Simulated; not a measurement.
Values are calculated unless marked as measured or tabulated.
Species: No92+. Configuration: [Ne]. Code: a radial shooting solver on a logarithmic mesh with Libxc functionals. Model: non-relativistic Kohn-Sham, PBE, spin-polarised, spherical densities, point nucleus; relativity is left out, which matters for an element this heavy.

Unscreened Slater integrals over Kohn-Sham orbitals (hartree). They are taken over the spin-up orbitals.

\begin{tabular}{lr}
integral & value \\ \hline
F0(2p,2p) & 17.756 \\
F2(2p,2p) & 8.5525 \\
F0(2p,2s) & 15.942 \\
G1(2p,2s) & 8.7786 \\
F0(2p,1s) & 23.857 \\
G1(2p,1s) & 4.7980 \\
F0(2s,2s) & 14.835 \\
F0(2s,1s) & 20.725 \\
G0(2s,1s) & 2.1054 \\
F0(1s,1s) & 63.367 \\
\end{tabular}

Run time: the run behind this took 0.05 s (wall time) on one thread (processor not recorded).
